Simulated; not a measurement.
Values are calculated unless marked as measured or tabulated.
Fm IX, configuration [Rn] 5f(5/2: 6, 7/2: 0). Code: a radial shooting solver on a logarithmic mesh with Libxc functionals. Model: Dirac Kohn-Sham, relativistic LDA (MacDonald-Vosko exchange, VWN5 correlation), spin-unpolarised, spherical densities, finite nucleus; Fermi nuclear charge, rms radius 5.89 fm (estimated from 0.836 A^(1/3) + 0.57 fm).

Normalised radial functions P(r) = r R(r) (large component), r in bohr:

| r | 6p1/2 |
|---|---|
| 0.001373 | 0.0272 |
| 0.001831 | 0.0351 |
| 0.002442 | 0.0455 |
| 0.003256 | 0.0595 |
| 0.004343 | 0.0780 |
| 0.005793 | 0.1021 |
| 0.007726 | 0.1321 |
| 0.01031 | 0.1670 |
| 0.01374 | 0.2017 |
| 0.01833 | 0.2253 |
| 0.02445 | 0.2185 |
| 0.03261 | 0.1568 |
| 0.04349 | 0.0244 |
| 0.05801 | -0.1571 |
| 0.07737 | -0.2979 |
| 0.1032 | -0.2588 |
| 0.1376 | 0.0236 |
| 0.1836 | 0.3636 |
| 0.2448 | 0.3713 |
| 0.3266 | -0.1028 |
| 0.4356 | -0.5873 |
| 0.5809 | -0.4106 |
| 0.7748 | 0.3889 |
| 1.033 | 1.0298 |
| 1.378 | 0.9910 |
| 1.838 | 0.5291 |
| 2.452 | 0.1546 |
| 3.27 | 0.0217 |
| 4.362 | 0.0012 |

6p1/2: eigenvalue -149.59 eV, 4 radial nodes at r = 0.0453, 0.135, 0.311, 0.682 bohr, <r> = 1.24 bohr, 90 % of the charge inside 1.75 bohr.

Time and hardware: the calculation behind this took 0.24 s of wall time on one thread (processor not recorded).
